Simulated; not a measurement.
`CO[SiH2]BO` + `[NH2][GaH2]` → `OB[NH][GaH2]` + `CO[SiH3]`  (cleavage of the B–Si bond)

Calculated with an electronic-structure code (gas phase, PBE0-D4/def2-TZVP geometries, no zero-point term in ΔE). CCSD(T)/CBS adds triple-zeta CCSD(T) − MP2 to the extrapolated MP2 energy (def2 sets, frozen cores). Functionals use def2-TZVPP. B3LYP here is the variant with VWN-RPA as its local correlation; programs differ in this. For Ga outer-core shells are correlated without core-valence functions, which leaves a few kJ/mol of doubt a bond. Scalar relativity is left out up to krypton. Each species was taken in one conformer, which may not be the lowest. Close contacts that the SMILES don't draw, and that count in the energies: Ga···O 2.21 Å in `OB[NH][GaH2]`.

```csv
level,ΔE (kJ/mol),difference from CCSD(T)/CBS
PBE-D4,-100.4,17.0
r2SCAN-D4,-117.2,0.2
PBE0-D4,-111.7,5.7
B3LYP-D4,-113.6,3.8
ωB97X-V,-116.0,1.4
ωB97M-V,-121.7,-4.3
B2PLYP,-118.5,-1.1
PBE,-99.4,18.0
r2SCAN,-117.3,0.1
PBE0,-111.0,6.4
B3LYP,-111.7,5.7
HF/def2-TZVPP,-135.5,-18.1
MP2/def2-TZVPP,-129.2,-11.8
SCS-MP2/def2-TZVPP,-128.5,-11.1
CCSD/def2-TZVPP,-124.3,-6.9
CCSD(T)/def2-TZVPP,-122.9,-5.5
HF/def2-QZVPP,-135.0,-17.6
MP2/def2-QZVPP,-125.8,-8.4
SCS-MP2/def2-QZVPP,-125.4,-8.0
HF/CBS(def2),-134.9,-17.5
MP2/CBS(def2),-123.6,-6.2
CCSD/CBS(def2),-118.8,-1.4
CCSD(T)/CBS,-117.4,0
```

Largest T1 diagnostic among the species: 0.014.

From PBE to PBE0 (25 % exact exchange), in def2-TZVPP and without D4, ΔE moves by −11.6 kJ/mol. In def2-TZVPP, CCSD(T) changes the Hartree–Fock value by +12.6 kJ/mol (the triples alone add +1.5 kJ/mol) and MP2 changes it by +6.3 kJ/mol.

CCSD(T)/CBS has its own doubt, a few kJ/mol and more with outer-core shells, so smaller differences from it don't rank the levels.

Wall times of runs on species here (6 to 12 atoms): PBE-D4/def2-TZVPP single point (4 runs), 0.4 to 3.4 s each; wB97X-V/def2-TZVPP single point (4 runs), 1 to 10 s each; MP2/def2-QZVPP single point (3 runs), 16 to 26 s each; CCSD(T)/def2-TZVPP single point (4 runs), 2.7 s to 3.2 min each. They ran on 2 to 4 threads of various AMD EPYC and Arm Neoverse processors (where recorded). Some hosts were shared with other jobs. The program was a development build.
